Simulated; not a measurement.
Ta III, 71 electrons, occupied as [Xe] 4f14 5d3. Method: scalar-relativistic Kohn-Sham, OLYP, spin-polarised, spherical densities, point nucleus; open shells are filled with parallel spins first (spin-orbit coupling, left out, can overturn this in heavy ions); computed with a radial shooting solver on a logarithmic mesh with Libxc functionals.

Local quantities along the radius. ELF = 1/(1 + alpha^2) is the electron localisation function; alpha = (tau - tau_W)/tau_unif compares the Pauli kinetic energy density with that of the uniform gas (summed over spins); s = |grad rho|/(2 (3 pi^2)^(1/3) rho^(4/3)) is the reduced gradient; r v_xc is r times the local exchange-correlation potential of spin up (hartree bohr). tau is taken from the large components.

| r (bohr) | ELF | alpha | s | r v_xc |
|---|---|---|---|---|
| 0.001441 | 0.999 | 0.02527 | 0.7442 | -0.1330 |
| 0.001921 | 0.999 | 0.02802 | 0.6686 | -0.1620 |
| 0.002583 | 0.999 | 0.03260 | 0.6169 | -0.2003 |
| 0.003473 | 0.998 | 0.04021 | 0.5877 | -0.2470 |
| 0.004669 | 0.997 | 0.05339 | 0.5793 | -0.3017 |
| 0.006228 | 0.994 | 0.07694 | 0.5906 | -0.3607 |
| 0.008373 | 0.984 | 0.1255 | 0.6231 | -0.4230 |
| 0.01126 | 0.948 | 0.2344 | 0.6741 | -0.4783 |
| 0.01501 | 0.811 | 0.4831 | 0.7219 | -0.5128 |
| 0.02019 | 0.498 | 1.004 | 0.6933 | -0.5209 |
| 0.02714 | 0.330 | 1.424 | 0.4891 | -0.5627 |
| 0.0362 | 0.472 | 1.058 | 0.2970 | -0.6924 |
| 0.04867 | 0.708 | 0.6429 | 0.3130 | -0.8332 |
| 0.06543 | 0.705 | 0.6476 | 0.4375 | -0.9295 |
| 0.08797 | 0.423 | 1.169 | 0.4634 | -0.9283 |
| 0.1173 | 0.398 | 1.230 | 0.2460 | -1.032 |
| 0.1578 | 0.690 | 0.6706 | 0.2704 | -1.215 |
| 0.2121 | 0.624 | 0.7760 | 0.4918 | -1.251 |
| 0.2829 | 0.262 | 1.677 | 0.3838 | -1.127 |
| 0.3803 | 0.578 | 0.8545 | 0.1695 | -1.362 |
| 0.5113 | 0.700 | 0.6547 | 0.3839 | -1.488 |
| 0.682 | 0.454 | 1.096 | 0.5784 | -1.319 |
| 0.9169 | 0.364 | 1.321 | 0.5107 | -1.191 |
| 1.233 | 0.586 | 0.8405 | 0.5771 | -1.216 |
| 1.657 | 0.532 | 0.9370 | 0.9037 | -1.105 |
| 2.211 | 0.283 | 1.591 | 1.363 | -0.8714 |
| 2.972 | 0.107 | 2.887 | 2.191 | -0.5505 |
| 3.996 | 0.023 | 6.498 | 4.200 | -0.4297 |
| 5.33 | 0.002 | 22.86 | 10.75 | -0.4535 |
| 7.165 | 0.000 | 180.6 | 42.54 | -0.1916 |

On this mesh the ELF has minima near r = 0.027, 0.10, 0.28, 0.79 bohr, which separate the shells, and maxima near 0.056 (0.74), 0.18 (0.72), 0.44 (0.70), 1.4 (0.60).

Self-consistent cycle (total energy in hartree, residual of the potential): 1: -15587.92017, 2e+01; 2: -15605.98409, 6e+00; 3: -15609.28349, 1e+00; 4: -15609.09677, 2e+00; 5: -15609.39277, 3e-01; 6: -15609.41112, 1e-01; 7: -15609.41280, 8e-02; 8: -15609.41385, 4e-03; 9: -15609.41386, 8e-04; 10: -15609.41386, 4e-04; 11: -15609.41386, 9e-06; 12: -15609.41386, 9e-06; 13: -15609.41386, 1e-07; 14: -15609.41386, 2e-08; 15: -15609.41386, 5e-09.

The calculation behind this needed 0.32 s of wall time on one thread of Arm Neoverse V2. The host was shared with other jobs, which can slow a run.
